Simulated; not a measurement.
Results at the PBE0-D4/def2-TZVP geometry: HOMO–LUMO gap (PBE0/def2-TZVPP) 7.50 eV; HOMO energy (ωB97M-V/def2-TZVPP) -10.29 eV; HOMO–LUMO gap (B3LYP/def2-TZVPP) 6.97 eV.

Each molecule was computed in one conformer, which needn't be the lowest.

Q: Which molecule gave them?
A. `O=C[NH][SnH2][OH]`
B. `CC1=C(I)C1`
C. `C[Si](F)([SiH3])S`
D. `C/C=N/C(=O)O`

A: A. The others give `C[Si](F)([SiH3])S`: 7.50, -9.74, 7.08; `C/C=N/C(=O)O`: 6.45, -10.15, 5.97; `CC1=C(I)C1`: 6.04, -8.73, 5.57.

B3LYP here is the variant with VWN-RPA as its local correlation; programs differ in this.

Wall-clock times of runs on species here: PBE0-D4/def2-TZVP vibrational analysis (2 runs), 89 s to 2.7 min each. They ran on 4 threads (processor not recorded). Development build of the program.
